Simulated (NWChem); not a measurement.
|  | SMILES | formula | geometry optimised at |
|---|---|---|---|
| A | [SeH][Cd][CH3] | CH4CdSe | PBE0/def2-SVP |
| B | CCB(N)O | C2H8BNO | PBE0/def2-SVP |
| C | CS[SiH2]F | CH5FSSi | B3LYP/6-31G* (spherical d) |
| D | C[S][Al]([OH])[F] | CH4AlFOS | PBE0/def2-SVP |

Problem. Rank by dipole moment, lowest first, as NWChem gives it at LDA (Slater exchange, PW92)/def2-SVP; def2 core potentials past Kr. Flexible species stand in one conformer each, which need not be the lowest.

Solution. C (1.69 D), A (1.94 D), D (2.43 D), B (2.84 D)
